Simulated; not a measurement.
## What each rung costs, and what it gives

Saddle point of CH$_{6}$ClMgN, closed shell (CH₄ClMgN ([CH3][NH][Mg][Cl]) + H₂ → CH₅N ([CH3][NH2]) + MgHCl ([MgH][Cl]) (still joined by a long Mg–N bond); bonds formed: Mg1–H6, N2–H5; bonds broken: H5–H6; bonds weakened to dative contacts: Mg1–N2), PBE0-D4/def2-TZVP structure:

```
atom    x (Å)    y (Å)    z (Å)
 Mg1  -1.5422   0.6673  -0.2084
  N2   0.4262   0.4310  -0.2153
  C3   1.0595  -0.8769  -0.1749
 Cl4  -3.5351   0.8068  -1.1061
  H5  -0.1949   0.7446   1.0869
  H6  -0.9553   0.8544   1.6440
  H7   1.0714   1.1214  -0.5794
  H8   0.4475  -1.5649   0.4227
  H9   2.0488  -0.8483   0.2947
 H10   1.1741  -1.3353  -1.1643
```

Barriers are electronic and count from the start structure reached by relaxing down the imaginary mode.

Basis: as named in each row; cores frozen in the correlated methods. The outer core shell of Li, Na, Mg and K is correlated. The def2 sets are not built for correlating such inner shells, so the correlated values are less sure here. B3LYP uses VWN-RPA correlation. Extrapolation: Hartree–Fock as exp(−7.88 √X), correlation as X^−2.97.

Times are rough, for one single point on 4 threads of a shared host (Arm Neoverse V1).

The estimate by CCSD(T) at an estimated basis limit (MP2 extrapolated from triple and quadruple zeta, plus CCSD(T) − MP2 in triple zeta) is 13.05 kcal/mol.

```json
{"method": "HF", "basis": "STO-3G", "time (s)": "under 1", "barrier (kcal/mol)": "23.63", "method less estimate": "10.58"}
{"method": "PBE-D4", "basis": "STO-3G", "time (s)": "under 1", "barrier (kcal/mol)": "2.16", "method less estimate": "-10.89"}
{"method": "SPW92", "basis": "def2-SVP", "time (s)": "under 1", "barrier (kcal/mol)": "1.90", "method less estimate": "-11.15"}
{"method": "B3LYP-D4", "basis": "6-31G", "time (s)": "under 1", "barrier (kcal/mol)": "10.44", "method less estimate": "-2.61"}
{"method": "PBE-D4", "basis": "def2-SVP", "time (s)": "under 1", "barrier (kcal/mol)": "6.42", "method less estimate": "-6.63"}
{"method": "PBE0-D4", "basis": "def2-SVP", "time (s)": "1", "barrier (kcal/mol)": "8.57", "method less estimate": "-4.48"}
{"method": "SPW92", "basis": "def2-TZVPP", "time (s)": "1", "barrier (kcal/mol)": "2.97", "method less estimate": "-10.08"}
{"method": "PBE-D4", "basis": "def2-TZVPP", "time (s)": "2", "barrier (kcal/mol)": "7.49", "method less estimate": "-5.56"}
{"method": "BLYP-D4", "basis": "def2-TZVPP", "time (s)": "2", "barrier (kcal/mol)": "9.90", "method less estimate": "-3.14"}
{"method": "BHLYP-D4", "basis": "def2-TZVPP", "time (s)": "2", "barrier (kcal/mol)": "13.43", "method less estimate": "0.38"}
{"method": "B3LYP-D4", "basis": "def2-TZVPP", "time (s)": "2", "barrier (kcal/mol)": "11.13", "method less estimate": "-1.92"}
{"method": "PBE0-D4", "basis": "def2-TZVPP", "time (s)": "2", "barrier (kcal/mol)": "9.31", "method less estimate": "-3.74"}
{"method": "CAM-B3LYP-D4", "basis": "def2-TZVPP", "time (s)": "2", "barrier (kcal/mol)": "11.72", "method less estimate": "-1.32"}
{"method": "CCSD(T)", "basis": "def2-SVP", "time (s)": "4", "barrier (kcal/mol)": "12.71", "method less estimate": "-0.33"}
{"method": "r2SCAN-D4", "basis": "def2-TZVPP", "time (s)": "4", "barrier (kcal/mol)": "8.68", "method less estimate": "-4.37"}
{"method": "r2SCAN0-D4", "basis": "def2-TZVPP", "time (s)": "4", "barrier (kcal/mol)": "10.27", "method less estimate": "-2.78"}
{"method": "RPA on PBE", "basis": "def2-TZVPP", "time (s)": "4", "barrier (kcal/mol)": "12.82", "method less estimate": "-0.23"}
{"method": "B2PLYP", "basis": "def2-TZVPP", "time (s)": "4", "barrier (kcal/mol)": "12.25", "method less estimate": "-0.79"}
{"method": "PBE-QIDH", "basis": "def2-TZVPP", "time (s)": "4", "barrier (kcal/mol)": "11.49", "method less estimate": "-1.56"}
{"method": "wB97M-V", "basis": "def2-SVP", "time (s)": "4", "barrier (kcal/mol)": "11.27", "method less estimate": "-1.78"}
{"method": "wB97X-V", "basis": "def2-TZVPP", "time (s)": "6", "barrier (kcal/mol)": "12.58", "method less estimate": "-0.47"}
{"method": "wB97M-V", "basis": "def2-TZVPP", "time (s)": "8", "barrier (kcal/mol)": "12.78", "method less estimate": "-0.26"}
{"method": "B97M-V", "basis": "def2-TZVPP", "time (s)": "8", "barrier (kcal/mol)": "8.60", "method less estimate": "-4.45"}
{"method": "MP2", "basis": "def2-QZVPP", "time (s)": "14", "barrier (kcal/mol)": "13.10", "method less estimate": "0.05"}
{"method": "CCSD(T)", "basis": "def2-TZVPP", "time (s)": "100", "barrier (kcal/mol)": "13.14", "method less estimate": "0.09"}
```

All methods are single points on the PBE0-D4 structures.

T1 diagnostic: at most 0.010.

Labels in which every atom is bracketed show which atoms are joined, not bond orders.
